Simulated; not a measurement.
Geometry optimisation, DFT PBE, scalar-relativistic, plane waves, PAW.

Input:

```yaml
crystal:
  lattice:
    - [10.47, 0.0, 0.0]
    - [5.235, 7.403408, 0.0]
    - [0.0, 0.0, 16.935605]
  atoms:
    - { symbol: Li, position: [0.0, 0.0, 0.0590472] }
    - { symbol: Li, position: [0.3333333, 0.0, 0.0590472] }
    - { symbol: Li, position: [0.6666667, 0.0, 0.0590472] }
    - { symbol: Li, position: [0.0, 0.3333333, 0.0590472] }
    - { symbol: Li, position: [0.3333333, 0.3333333, 0.0590472] }
    - { symbol: Li, position: [0.6666667, 0.3333333, 0.0590472] }
    - { symbol: Li, position: [0.0, 0.6666667, 0.0590472] }
    - { symbol: Li, position: [0.3333333, 0.6666667, 0.0590472] }
    - { symbol: Li, position: [0.6666667, 0.6666667, 0.0590472] }
    - { symbol: Li, position: [-0.1666667, 0.3333333, 0.204764] }
    - { symbol: Li, position: [0.1666667, 0.3333333, 0.204764] }
    - { symbol: Li, position: [0.5, 0.3333333, 0.204764] }
    - { symbol: Li, position: [-0.1666667, 0.6666667, 0.204764] }
    - { symbol: Li, position: [0.1666667, 0.6666667, 0.204764] }
    - { symbol: Li, position: [0.5, 0.6666667, 0.204764] }
    - { symbol: Li, position: [-0.1666667, 1.0, 0.204764] }
    - { symbol: Li, position: [0.1666667, 1.0, 0.204764] }
    - { symbol: Li, position: [0.5, 1.0, 0.204764] }
    - { symbol: Li, position: [0.0, 0.0, 0.3504808] }
    - { symbol: Li, position: [0.3333333, 0.0, 0.3504808] }
    - { symbol: Li, position: [0.6666667, 0.0, 0.3504808] }
    - { symbol: Li, position: [0.0, 0.3333333, 0.3504808] }
    - { symbol: Li, position: [0.3333333, 0.3333333, 0.3504808] }
    - { symbol: Li, position: [0.6666667, 0.3333333, 0.3504808] }
    - { symbol: Li, position: [0.0, 0.6666667, 0.3504808] }
    - { symbol: Li, position: [0.3333333, 0.6666667, 0.3504808] }
    - { symbol: Li, position: [0.6666667, 0.6666667, 0.3504808] }
    - { symbol: Ca, position: [-0.0049995, 0.1632695, 0.5128606] }
basis:
  ecutwfc: 420.0
kpoints:
  mp_grid: { grid: [2, 2, 1] }
hamiltonian:
  xc: pbe
scf:
  occupations: { method: fermi_dirac, width: 0.05 }
  lower_state_search: "off"
relax:
  f_tol: 0.08
  max_steps: 25
  adjacent_minimum: "off"
  constraints: [{ sites: [0, 1, 2, 3, 4, 5, 6, 7, 8] }]
```

Run as:

```bash
$ dft run input.yaml --threads 2 --pin off --max-ram 5120MiB --backend cpu --events-out ev --progress --plain --runs-dir out
```

Problem. Where does it end, and by what steps?

Solution. It converged. The force dipped under the threshold on the way, but the program's further checks kept it going. Limits of this set-up: coarse k mesh, thin slab, slab without dipole correction, a typed lattice constant that wasn't relaxed here. After 5 steps the energy has fallen by 0.319 eV; Ca28 moved furthest, 0.84 Å. Joined: Li13–Li22 (3.49 → 3.06 Å), Li14–Li19 (3.49 → 3.03 Å), Li20–Ca28 (4.03 → 3.56 Å), Li24–Ca28 (3.95 → 3.53 Å).

```json
{"step": "0", "energy less start (eV)": "0.0000", "largest force component (eV/Å)": "0.286", "accepted": "yes"}
{"step": "1", "energy less start (eV)": "-0.1331", "largest force component (eV/Å)": "0.188", "accepted": "yes"}
{"step": "2", "energy less start (eV)": "-0.2201", "largest force component (eV/Å)": "0.116", "accepted": "yes"}
{"step": "3", "energy less start (eV)": "-0.2843", "largest force component (eV/Å)": "0.069", "accepted": "yes"}
{"step": "4", "energy less start (eV)": "-0.3159", "largest force component (eV/Å)": "0.032", "accepted": "yes"}
{"step": "5", "energy less start (eV)": "-0.3195", "largest force component (eV/Å)": "0.026", "accepted": "yes"}
```

```xyz
28
Lattice="10.4700 0.0000 0.0000 5.2350 7.4034 0.0000 0.0000 0.0000 16.9356" Properties=species:S:1:pos:R:3
Li 0.000 0.000 1.000
Li 3.490 0.000 1.000
Li 6.980 0.000 1.000
Li 1.745 2.468 1.000
Li 5.235 2.468 1.000
Li 8.725 2.468 1.000
Li 3.490 4.936 1.000
Li 6.980 4.936 1.000
Li 10.470 4.936 1.000
Li -0.042 2.457 3.190
Li 3.539 2.459 3.205
Li 6.971 2.472 3.358
Li 1.769 4.962 3.387
Li 5.217 4.902 3.374
Li 8.721 4.936 3.437
Li 3.434 7.415 3.187
Li 7.029 7.421 3.184
Li 10.481 7.396 3.374
Li -0.036 -0.071 5.187
Li 3.336 0.004 5.638
Li 7.117 0.056 5.699
Li 1.770 2.541 5.258
Li 5.131 2.413 5.691
Li 8.865 2.479 5.621
Li 3.509 4.945 5.876
Li 6.895 4.978 5.896
Li 10.542 4.916 5.903
Ca 0.790 1.149 7.844
```

Whether the end is a true minimum wasn't checked by a vibrational analysis.

Time of the run: 67 s on 2 threads of Intel(R) Xeon(R) Platinum 8259CL CPU @ 2.50GHz (Skylake/Cascade Lake), with other jobs on the host, peak memory 1.8 GiB.
